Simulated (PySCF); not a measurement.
C₂H₅BClN, SMILES C=CB(N)Cl. Atoms are numbered in the order given.

```xyz
10

B     -0.0953     0.2384     0.0558
Cl     1.3071     0.1457     1.1562
C     -0.1179    -0.6663    -1.2153
C     -1.2437    -1.1247    -1.7777
H      0.8393    -0.9861    -1.6449
H     -1.2382    -1.7838    -2.6523
H     -2.2326    -0.8768    -1.3740
N     -1.1274     1.1132     0.3842
H     -1.1275     1.6705     1.2280
H     -1.9230     1.2614    -0.2221
```

Coordinates come from a PBE0-D3(BJ)/def2-SVP optimisation. This is a generated structure with no PubChem entry under its InChIKey; it may be hypothetical. One conformer was computed; it need not be the lowest.

Two levels are set side by side: PBE/pcSseg-1 (PySCF) and KT2/pcSseg-1 (PySCF). GIAO shifts against BF3 (¹¹B), HCl (³⁵Cl), NH3 (¹⁵N), TMS (¹H), TMS (¹³C) at the same level; non-relativistic, no solvent, atoms listed together averaged. Without spin–orbit terms, shifts of atoms bonded to Cl or Br come out too high at both levels. Differences are taken from unrounded values.

```
quantity                 PBE
---------------------  -----
δ(¹¹B) of B1 (ppm)      23.3
δ(³⁵Cl) of Cl2 (ppm)   119.6
δ(¹³C) of C3 (ppm)     147.3
δ(¹³C) of C4 (ppm)     137.4
δ(¹H) of H5 (ppm)       6.62
δ(¹H) of H6, H7 (ppm)   6.23
δ(¹⁵N) of N8 (ppm)     106.4
```

**Question.** These are the PBE values. What does KT2 give? (Estimate from the structure and the level; the computed values follow.)

**Answer.** 
| quantity | KT2 | PBE minus KT2 |
|---|---|---|
| δ(¹¹B) of B1 (ppm) | 21.5 | 1.8 |
| δ(³⁵Cl) of Cl2 (ppm) | 108.3 | 11.4 |
| δ(¹³C) of C3 (ppm) | 137.3 | 10.0 |
| δ(¹³C) of C4 (ppm) | 128.9 | 8.5 |
| δ(¹H) of H5 (ppm) | 6.33 | 0.29 |
| δ(¹H) of H6, H7 (ppm) | 6.04 | 0.19 |
| δ(¹⁵N) of N8 (ppm) | 99.1 | 7.3 |

Rough cost on one machine, each run with all the roots and properties that it gave: KT2 against PBE within a factor of 2.
